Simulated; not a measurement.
Computed with an electronic-structure code on PBE0-D4/def2-TZVP structures; ΔE is electronic, products minus reactants. CCSD(T)/CBS adds triple-zeta CCSD(T) − MP2 to the extrapolated MP2 energy (def2 sets, frozen cores). This one scheme is used for every species. Functionals use def2-TZVPP. B3LYP here is the variant with VWN-RPA as its local correlation; programs differ in this. For Ga outer-core shells are correlated without core-valence functions, which leaves a few kJ/mol of doubt a bond. Scalar relativity is left out up to krypton. One conformer a species, not always the lowest.

Reaction (cleavage of the B–Ga bond): `C[BH][GaH2]` + `O=CO` → `CBOC=O` + `[GaH3]`

(1) Is it downhill or uphill in electronic energy at CCSD(T)/CBS, and by how much? (An estimate is asked.)

(2) What do these levels give: LDA (SPW92), PBE0-D4, B3LYP-D4, r2SCAN0, CAM-B3LYP, LC-ωPBE, RPA@PBE/def2-TZVPP, CCSD/def2-SVP, MP2/def2-TZVPP, MP2/def2-QZVPP, HF/CBS(def2), CCSD/CBS(def2)? (Best estimate.)

Largest T1 diagnostic among the species: 0.016.

Results:

(1) Computed: Downhill: ΔE = -29.6 kcal/mol.

(2) The program gave: LDA (SPW92) -28.7, PBE0-D4 -28.3, B3LYP-D4 -30.5, r2SCAN0 -30.3, CAM-B3LYP -32.3, LC-ωPBE -29.7, RPA@PBE/def2-TZVPP -30.5, CCSD/def2-SVP -34.7, MP2/def2-TZVPP -31.3, MP2/def2-QZVPP -30.8, HF/CBS(def2) -35.6, CCSD/CBS(def2) -29.9 kcal/mol.

In def2-TZVPP, CCSD(T) changes the Hartree–Fock value by +4.4 kcal/mol (the triples alone add +0.2 kcal/mol) and MP2 changes it by +3.8 kcal/mol. Leaving LDA and LC-ωPBE aside and taking each functional with its dispersion term where it has one, the values, not all of them listed here, spread over 5.5 kcal/mol, from BHLYP-D4 to revPBE-D4. LDA lies −1.9 kcal/mol from PBE without D4.

Wall-clock times of runs on species here (4 to 10 atoms): revPBE-D4/def2-TZVPP single point (4 runs), 0.65 to 2.2 s each; PBE0-D4/def2-TZVP vibrational analysis (4 runs), 14 s to 1.9 min each. They ran on 2 threads of various AMD EPYC and Intel Xeon processors (where recorded). Some hosts were shared, so the times are rough. The program was a development build.
